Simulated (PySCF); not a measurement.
Compound: C₅H₉FSe.
Atom-mapped SMILES: `[CH3:1]/[C:2](=[CH:3]\[F:4])[CH2:5][CH2:6][SeH:7]` (hydrogens: H8, H9, H10 on C1; H11 on C3; H12, H13 on C5; H14, H15 on C6; H16 on Se7)

Torsions of this conformer, `[CH3:1]/[C:2](=[CH:3]\[F:4])[CH2:5][CH2:6][SeH:7]`: C1–C2–C5–C6 70°, C2–C5–C6–Se7 60°, H–Se7–C6–C5 60°.

The closed-shell ground state was solved at several levels (PySCF, density fitting, gas phase). One conformer (not necessarily the lowest) at the GFN2-xTB geometry, without solvent, vibrations or thermal averaging. The calculation is non-relativistic and has no spin–orbit coupling, an omission that weighs most on selenium.

```json
{"level": "B3LYP/def2-SVPD", "basis functions": "236", "total energy (Eh)": "-2696.8642", "HOMO (eV)": "-6.23", "LUMO (eV)": "-0.41", "gap (eV)": "5.82", "dipole (D)": "2.41"}
{"level": "PBE0/pcSseg-1", "basis functions": "188", "total energy (Eh)": "-2696.4114", "HOMO (eV)": "-6.41", "LUMO (eV)": "0.19", "gap (eV)": "6.60", "dipole (D)": "2.38"}
```

(1) What might B3LYP/pcJ-1 (pcSseg-1 on Se) (293 basis functions) give for the same quantities?

(2) Over all these levels, which gives the widest orbital gap and which the narrowest?

(3) How far do the dipole and the HOMO energy spread over the levels?

Results:

(1) Total energy -2697.1205 Eh, HOMO -6.13 eV, LUMO -0.04 eV, gap 6.09 eV, dipole 2.34 D.

(2) PBE0/pcSseg-1 (global hybrid, 25 % exact exchange) has the widest, 6.60 eV, and B3LYP/def2-SVPD (global hybrid, 20 % exact exchange) the narrowest, 5.82 eV. Functional and basis both differ between the two, so the spread mixes both effects.

(3) The dipole runs from 2.34 to 2.41 D (mean 2.38 D) and the HOMO from -6.41 to -6.13 eV.

Timing: 3 timed runs behind this (inputs of 16 atoms) took 54 s to 1.9 min of wall time each, on one thread of Arm Neoverse N1 or Arm Neoverse V1. For example: PBE0/pcSseg-1 NMR shielding, 54 s; TDDFT B3LYP/def2-SVPD, 1.7 min. Each time covers all that its run computed. The hosts were shared, so the times are rough.
